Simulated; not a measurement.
The numbers below are computed, except where a source is named.
Species: Rn85+. Configuration: 1s1 (the NIST ground configuration).

Code: a radial shooting solver on a logarithmic mesh with Libxc functionals. Model: Dirac Kohn-Sham, PBE, spin-unpolarised, spherical densities, finite nucleus; Fermi nuclear charge, rms radius 5.6915 fm.

Energy parts (hartree):
total: -4149.2469
kinetic: 5306.6615
electron-nucleus: -9461.2231
Hartree: 32.0825
exchange-correlation: -26.7679

Orbitals (lengths in bohr, moments of r in powers of bohr; r(max) is where P^2 peaks):
orbital  occ.  eigenvalue (hartree)    r(max)      <r^2>  small-component weight
1s1/2       1             -4124.022  0.009069  0.0003089                1.10e-01

The highest occupied level is 1s1/2 at -112220 eV. Summed over all electrons, <r^2> = 0.0003089 bohr^2, which gives a Langevin (diamagnetic) susceptibility term of -0.000245 x 10^-6 cm^3/mol. For comparison, the ionisation energy in NIST's Atomic Spectra Database is 112842 eV (theoretical). In exact Kohn-Sham theory the highest level is minus the ionisation energy, but local and semilocal functionals leave it too shallow, through self-interaction and a potential that decays too fast; potentials with the right tail come closer.

Beside tabulated values, note that spin-unpolarised runs miss the spin-polarisation part of the exchange energy of open shells.

The calculation behind this took 0.01 s (wall time) on one thread (processor not recorded).
